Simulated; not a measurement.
System: CdSe, charge 0, multiplicity 1. 
Coordinates optimised at B3LYP-D3(BJ)/def2-TZVP:
```
Cd
Se 1 2.3922
```
Charge 0, spin multiplicity 1.

Quantity: vertical triplet-singlet gap (E(triplet) - E(singlet); each state is the SCF solution reached for its spin; for the singlet the Hartree-Fock reference is unstable and T1 is 0.023), in eV. Conventions: valence correlation only, UHF/UKS for unpaired electrons, spin-orbit terms neglected. Frozen are the shells of the preceding noble gas and the d and f shells that filled before the atom's block. Past Kr the def2 sets carry scalar-relativistic core potentials. CBS(X,Y): correlation extrapolated as X^-3; Hartree-Fock from the larger set. [CCSD(T)-MP2]/basis is that difference in the basis named.

```tsv
level	program	vertical triplet-singlet gap (eV)	minus last row
HF/def2-TZVPPD	unnamed code	-0.77	-1.10
HF/def2-QZVPPD	unnamed code	-0.77	-1.10
PBE/def2-TZVPD	unnamed code	0.35	0.02
PBE0/def2-TZVPD	unnamed code	0.15	-0.18
MP2/def2-SVPD	unnamed code	0.31	-0.02
MP2/def2-TZVPPD	unnamed code	0.39	0.06
MP2/CBS(def2-TZVPPD,def2-QZVPPD)	unnamed code	0.48	0.15
RI-MP2/def2-TZVPPD	unnamed code	0.39	0.06
SCS-MP2/def2-TZVPPD	unnamed code	0.39	0.06
CCSD/def2-SVPD	unnamed code	0.11	-0.22
CCSD(T)/def2-SVPD	unnamed code	0.25	-0.08
CCSD(T)/def2-TZVPPD	unnamed code	0.29	-0.04
CCSD(T)/def2-QZVPPD	unnamed code	0.31	-0.02
RI-MP2/CBS(def2-TZVPPD,def2-QZVPPD)+[CCSD(T)-MP2]/def2-QZVPPD	unnamed code	0.35	0.02
CCSD(T)/CBS(def2-TZVPPD,def2-QZVPPD)	unnamed code	0.33	0.00
```
